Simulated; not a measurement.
Reactions of `[NH2][Al]([OH])[F]`.

Isolated molecules relaxed with PBE0-D4/def2-TZVP; ΔE leaves out vibrations. CCSD(T)/CBS is the MP2 limit (def2-TZVPP, def2-QZVPP) plus CCSD(T) − MP2 in def2-TZVPP, frozen cores. This one scheme is used for every species. Functionals use def2-TZVPP. B3LYP here is the variant with VWN-RPA as its local correlation; programs differ in this. For Br, Ge, Se outer-core shells are correlated without core-valence functions, which leaves a few kJ/mol of doubt a bond. Scalar relativity is left out up to krypton. Each species was taken in one conformer, which may not be the lowest.

| reaction | B3LYP-D4 (kJ/mol) | HF/CBS(def2) (kJ/mol) |
| --- | --- | --- |
| `[NH2][Al]([OH])[F]` + HBr → `[NH2][Al]([OH])[Br]` + H–F | 25 | 26 |
| `[NH2][Al]([OH])[F]` + H₂ → `[NH2][AlH][OH]` + H–F | 163 | 160 |
| `[NH2][Al]([OH])[F]` + `C=NB[SeH]` → `C=[N][Al]([NH2])[OH]` + `FB[SeH]` | 87 | 68 |
| `[NH2][Al]([OH])[F]` + `N[SiH2]C(=O)O` → `N[SiH2][Al]([NH2])[F]` + `O=C(O)O` | 122 | 118 |
| `[NH2][Al]([OH])[F]` + PH₃ → `[NH2][Al]([F])[PH2]` + H₂O | 85 | 102 |
| `[NH2][Al]([OH])[F]` + `O[SiH3]` → `[OH][Al]([F])[O][SiH3]` + NH₃ | -70 | -79 |
| `[NH2][Al]([OH])[F]` + `CSBS` → `C[S][Al]([NH2])[F]` + `OBS` | -11 | -20 |
| `[NH2][Al]([OH])[F]` + H₂S → `[NH2][Al]([OH])[SH]` + H–F | 76 | 88 |
| `[NH2][Al]([OH])[F]` + `BO[CH2][GeH3]` → `B[O][Al]([OH])[F]` + `N[CH2][GeH3]` | -50 | -64 |
| `[NH2][Al]([OH])[F]` + `CB(O)F` → `[CH3][Al]([NH2])[OH]` + `OB(F)F` | 52 | 53 |

Question: Give the CCSD(T)/CBS values in the same order. (Estimate.)

Answer: the program gave: 18, 161, 85, 129, 80, -69, -9, 70, -51, 56 kJ/mol.

Largest T1 diagnostic: 0.015, for `N[SiH2]C(=O)O`.

Wall-clock times of runs on species here (2 to 11 atoms): PBE0-D4/def2-TZVPP single point (29 runs), 0.05 to 5.5 s each; PBE0-D4/def2-TZVP vibrational analysis (24 runs), 0.15 s to 3.9 min each. They ran on 2 to 4 threads of various AMD EPYC, Arm Neoverse and Intel Xeon processors (where recorded). Some hosts were shared, so the times are rough. The program was a development build.
